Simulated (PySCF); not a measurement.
# How the electrostatic solvation energy scales with the dielectric constant

System: C₂H₇ClSi₂ (SMILES [SiH3]/C=C/[SiH2]Cl), singlet, geometry from GFN2-xTB. Level: M062X/6-31G in PySCF. Sums are taken with unrounded values, so a last digit can differ.

IEF-PCM at a fixed geometry gives E(solvent) - E(gas) = -2.97 kcal/mol in water (ε = 78.3553). Other solvents: dimethylsulfoxide (ε = 46.826), chloroform (ε = 4.7113), toluene (ε = 2.3741).

**Question.** Estimate the other solvents by scaling with f(ε) = (ε - 1)/(2ε + 1) (Onsager, for a dipole).

**Answer.** f = 0.4905 for water; each estimate is -2.97 × f(ε)/0.4905.
| solvent | f(ε) | estimate (kcal/mol) | IEF-PCM run (kcal/mol) |
|---|---|---|---|
| dimethylsulfoxide | 0.4842 | -2.93 | -2.93 |
| chloroform | 0.3561 | -2.16 | -2.11 |
| toluene | 0.2390 | -1.45 | -1.40 |
The scaling leaves out higher multipoles, the cavity's shape and the solute's polarisation. Cavity and dispersion terms are in neither column.
